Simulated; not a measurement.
Values are calculated unless marked as measured or tabulated.
Removal energies from the meitnerium ion Mt4+, [Rn] 5f14 6d5, by Delta-SCF beside the eigenvalue of the level emptied. Code: a radial shooting solver on a logarithmic mesh with Libxc functionals. Model: scalar-relativistic Kohn-Sham, LDA (Slater exchange, Perdew-Wang correlation), spin-polarised, spherical densities, finite nucleus; Fermi nuclear charge, rms radius of each element as measured or else 0.836 A^(1/3) + 0.57 fm. Open shells are filled with parallel spins first.

removed from              final configuration  Delta-SCF (eV)  -eigenvalue (eV)
6d                              [Rn] 5f14 6d4          54.138            47.892
6p                          [Hg] 5f14 6p5 6d5          100.34            92.855
5f                              [Rn] 5f13 6d5          104.30            93.844
6s            [Xe] 4f14 5d10 5f14 6s1 6p6 6d5          164.22            155.58

Run times: 5 timed runs behind this took 0.33 to 0.35 s of wall time each (median 0.34 s), on one thread (processor not recorded).
